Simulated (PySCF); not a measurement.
Job file and geometry (Å, from GFN2-xTB) of an NMR shielding run on SMILES COB(OC)[C@@H]1C[SiH2]1, C₄H₁₁BO₂Si, PySCF 2.14.0, density-fitted response routines, GIAO PBE0/pcSseg-1 NMR shielding, non-relativistic, gas phase; density fitting, a coarse starting grid and PySCF grid level 2 are the driver's defaults:

```
$ OMP_NUM_THREADS=1 python probes_run.py task.json out

{"job": {"kind": "nmr", "xc": "PBE0", "basis": "pcSseg-1"}, "charge": 0, "multiplicity": 1}
C      0.778094     2.589323     0.274085
O     -0.100864     1.513826     0.044258
B      0.325380     0.239289    -0.164727
O      1.676492    -0.001731    -0.120373
C      2.236163    -1.277339    -0.272813
C     -0.773454    -0.847446    -0.350255
C     -2.201430    -0.410581    -0.732914
Si    -2.069357    -1.017416     1.030142
H      0.882672     3.176342    -0.642709
H      1.761770     2.236231     0.586373
H      0.343479     3.218704     1.053851
H      2.078433    -1.656827    -1.287101
H      3.308196    -1.187571    -0.088921
H      1.805681    -1.988035     0.439069
H     -0.464130    -1.777902    -0.814239
H     -2.683298    -1.006416    -1.496323
H     -2.311280     0.648385    -0.914032
H     -2.527970    -2.369214     1.318647
H     -2.074381    -0.072372     2.130521
```

**Question.** Write the output of this run.

**Answer.** 
```
coarse grid: 16048 points
cycle   1  E = -623.1280953017  dE =  9.746e-01  |g| = 8.208e-01  |ddm| = 3.751e+00
cycle   2  E = -622.9692786757  dE =  1.588e-01  |g| = 1.205e+00  |ddm| = 1.751e+00
cycle   3  E = -623.2649426647  dE = -2.957e-01  |g| = 5.857e-02  |ddm| = 1.160e+00
cycle   4  E = -623.2655069372  dE = -5.643e-04  |g| = 2.969e-02  |ddm| = 5.869e-02
cycle   5  E = -623.2656686914  dE = -1.618e-04  |g| = 1.129e-02  |ddm| = 2.559e-02
cycle   6  E = -623.2656895031  dE = -2.081e-05  |g| = 3.289e-03  |ddm| = 9.127e-03
cycle   7  E = -623.2656916337  dE = -2.131e-06  |g| = 2.960e-04  |ddm| = 2.245e-03
final grid: 149480 points
cycle   8  E = -623.3309483860  dE = -4.095e-05  |g| = 1.242e-02  |ddm| = 2.842e-02
cycle   9  E = -623.3309166769  dE =  3.171e-05  |g| = 1.770e-02  |ddm| = 1.926e-02
cycle  10  E = -623.3309792768  dE = -6.260e-05  |g| = 1.418e-03  |ddm| = 1.240e-02
cycle  11  E = -623.3309797444  dE = -4.676e-07  |g| = 1.811e-04  |ddm| = 1.347e-03
cycle  12  E = -623.3309797511  dE = -6.703e-09  |g| = 7.300e-05  |ddm| = 1.888e-04
cycle  13  E = -623.3309797521  dE = -1.004e-09  |g| = 2.913e-05  |ddm| = 8.507e-05
cycle  14  E = -623.3309797523  dE = -1.719e-10  |g| = 7.650e-06  |ddm| = 2.748e-05
converged SCF energy = -623.3309797523

GIAO shielding tensors (ppm)
atom      isotropic    diamagn.    paramagn.     s11        s22        s33       span
  0 C      134.586     242.905    -108.320    102.960    116.393    184.404     81.444
  1 O      244.528     398.930    -154.402    120.899    264.975    347.709    226.810
  2 B       70.977     196.893    -125.917     48.252     77.621     87.058     38.805
  3 O      238.692     397.145    -158.453     74.362    292.550    349.164    274.801
  4 C      132.245     244.183    -111.938    106.967    108.408    181.359     74.392
  5 C      193.156     260.769     -67.613    163.970    190.653    224.845     60.875
  6 C      188.898     253.729     -64.831    166.039    187.742    212.912     46.874
  7 Si     497.456     882.378    -384.922    388.942    402.313    701.113    312.171
  8 H       28.181      28.507      -0.326     23.691     25.587     35.267     11.575
  9 H       27.228      29.887      -2.660     22.235     26.881     32.567     10.332
 10 H       28.267      28.659      -0.392     23.537     26.280     34.984     11.447
 11 H       27.741      30.031      -2.291     24.029     25.568     33.624      9.595
 12 H       27.677      28.205      -0.528     23.379     25.731     33.922     10.543
 13 H       27.746      30.666      -2.920     23.430     26.778     33.029      9.599
 14 H       31.577      35.318      -3.741     24.286     29.630     40.815     16.530
 15 H       31.021      30.446       0.575     24.949     26.649     41.466     16.517
 16 H       30.656      32.550      -1.894     24.007     28.808     39.154     15.147
 17 H       29.124      30.341      -1.217     23.606     26.138     37.629     14.023
 18 H       29.356      31.221      -1.865     23.558     27.958     36.553     12.996
```

Size and cost of the density-fitted run: 198 basis functions, 63 s wall time on 1 thread of an Arm Neoverse N1, shared host; peak memory 0.88 GiB.
